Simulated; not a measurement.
Program: an electronic-structure code.

Input file:

```yaml
accuracy: low
crystal:
  lattice:
    - [5.048742, 0.0, 0.0]
    - [0.0, 5.048742, 0.0]
    - [0.0, 0.0, 17.1647]
  atoms:
    - { symbol: H, position: [0.4277868, 0.0, 0.0582591] }
    - { symbol: H, position: [0.0722132, 0.0, 0.0582591] }
    - { symbol: H, position: [0.9277868, 0.0, 0.0582591] }
    - { symbol: H, position: [0.5722132, 0.0, 0.0582591] }
    - { symbol: H, position: [0.4277868, 0.5, 0.0582591] }
    - { symbol: H, position: [0.0722132, 0.5, 0.0582591] }
    - { symbol: H, position: [0.9277868, 0.5, 0.0582591] }
    - { symbol: H, position: [0.5722132, 0.5, 0.0582591] }
    - { symbol: C, position: [0.25, 0.0, 0.0952362] }
    - { symbol: C, position: [0.75, 0.0, 0.0952362] }
    - { symbol: C, position: [0.25, 0.5, 0.0952362] }
    - { symbol: C, position: [0.75, 0.5, 0.0952362] }
    - { symbol: C, position: [0.25, 0.25, 0.1472324] }
    - { symbol: C, position: [0.75, 0.25, 0.1472324] }
    - { symbol: C, position: [0.25, 0.75, 0.1472324] }
    - { symbol: C, position: [0.75, 0.75, 0.1472324] }
    - { symbol: C, position: [0.01192294, 0.22869063, 0.19548085] }
    - { symbol: C, position: [0.5066756, 0.25176087, 0.19645421] }
    - { symbol: C, position: [0.00621792, 0.75595753, 0.20480382] }
    - { symbol: C, position: [0.50133515, 0.75596899, 0.20892596] }
    - { symbol: C, position: [0.01247405, 0.01620007, 0.25590342] }
    - { symbol: C, position: [0.51300939, 0.01710462, 0.25837093] }
    - { symbol: C, position: [-0.01005524, 0.48810742, 0.25951383] }
    - { symbol: C, position: [0.48832876, 0.47500571, 0.25800418] }
    - { symbol: C, position: [0.24688532, 0.10506131, 0.29836883] }
    - { symbol: C, position: [0.75326847, 0.12074006, 0.29914425] }
    - { symbol: C, position: [0.24073026, 0.39533566, 0.2975548] }
    - { symbol: C, position: [0.74528923, 0.39162285, 0.29768331] }
    - { symbol: Cl, position: [0.06100501, -0.04306742, 0.5606677] }
    - { symbol: Cl, position: [0.38402328, 0.15148729, 0.54605591] }
basis:
  ecutwfc: 420.0
kpoints:
  mp_grid: { grid: [2, 2, 1] }
hamiltonian:
  xc: pbe
  pseudopotentials: { kind: paw, paw: { folder: soft_1 } }
scf:
  occupations: { method: fermi_dirac, width: 0.05 }
  lower_state_search: "off"
  max_iter: 64
md:
  timestep: -0.5
  n_steps: 25
  ensemble: nvt_nose_hoover
  temperature: 1800.0
  initial_velocities: maxwell_boltzmann
  seed: 909377
  nose_hoover: { tau: 50.0, chain_length: 5 }
  constraints: [{ sites: [0, 1, 2, 3, 4, 5, 6, 7, 8, 9, 10, 11, 12, 13, 14, 15] }]
```

Launched with:

```bash
$ dft run input.yaml --threads 1 --pin off --max-ram 3072MiB --backend cpu --events-out ev --progress --plain --runs-dir out
```

Q: Does this input run?

A: The input was rejected before any iteration.

```
Error: invalid value for `md.timestep`: must be finite and > 0; got -0.5 fs
```

Time and hardware: the PBE dynamics run behind this (30 atoms in its input) lasted 0.02 s of wall time on one thread of Arm Neoverse V2. The host was shared with other jobs. The program was a development build.
